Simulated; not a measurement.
PBE against B3LYP (VWN5) for H8O3Si3 (SMILES O[SiH](O)[Si@H](O)[SiH3]), multiplicity 1. Each level is taken at its own relaxed geometries (where no basis is named, def2-TZVP; DFT functionals carry a dispersion term only where D3 is named).

The structure compared is the lowest at B3LYP (VWN5) among those that both levels reach and that pass the checks made (modes over 15 cm⁻¹, clear bonding, no singlet with degenerate open orbitals and, where defined, T1 under 0.022 for singlets or 0.03 for open shells and <S²> within 0.1 of the pure value). Its geometry at B3LYP (VWN5):

```xyz
14

O     -1.1067     0.3686     2.4639
Si    -1.1339     0.6548     0.8359
O     -1.2017     2.2705     0.4507
Si     0.8600     0.0404    -0.2774
O      1.1264     1.1311    -1.5082
Si     0.8647    -2.1241    -1.1989
H     -0.3171     0.6114     2.9558
H     -2.3823    -0.0179     0.4068
H     -1.9909     2.7720     0.6779
H      1.9577     0.1061     0.7367
H      0.7338     2.0015    -1.3817
H      0.7070    -3.1137    -0.1017
H     -0.2570    -2.2991    -2.1545
H      2.1400    -2.4019    -1.9052
```
Charge 0, spin multiplicity 1.

```tsv
quantity	PBE	B3LYP (VWN5)	PBE − B3LYP (VWN5)
O[SiH](O)[Si@H](O)[SiH3] (C1) above O[SiH](O)[Si@H](O)[SiH3] (C1) [another conformation, H–O–Si–Si torsions 37/154/160/166° against 25/44/151/172°] (kcal/mol)	1.5	1.2	+0.3
O[SiH](O)[Si@H](O)[SiH3] (C1) above O[SiH](O)[Si@H](O)[SiH3] (C1) [another conformation, O–Si–Si–O torsions 46/73° against 24/145°] (kcal/mol)	3.3	2.6	+0.7
mean O–H bond (Å)	0.972	0.962	+0.009
mean O–Si bond (Å)	1.674	1.661	+0.014
mean Si–H bond (Å)	1.499	1.486	+0.013
mean Si–Si bond (Å)	2.360	2.359	+0.001
highest mode (cm⁻¹)	3749	3853	-104
harmonic zero-point energy (kcal/mol)	52.23	53.84	-1.61
```

Energy differences are electronic, without zero-point terms. The ab initio and DFT runs are restricted. Only some starts were tried; other isomers or loose complexes may lie lower. Modes are matched by rank, not by symmetry. 

B3LYP (VWN5) is itself an approximate functional, so these are differences between two approximations. Differences are taken before rounding.
Bonds are judged by distance (1.2 times the sum of covalent radii, 1.32 for bridging hydrogen, 1.5 where pieces are held stiffly; atoms across a flat four-ring of two O, N, S or halogen bridges, and doubly bridged s-block atoms, are not joined).
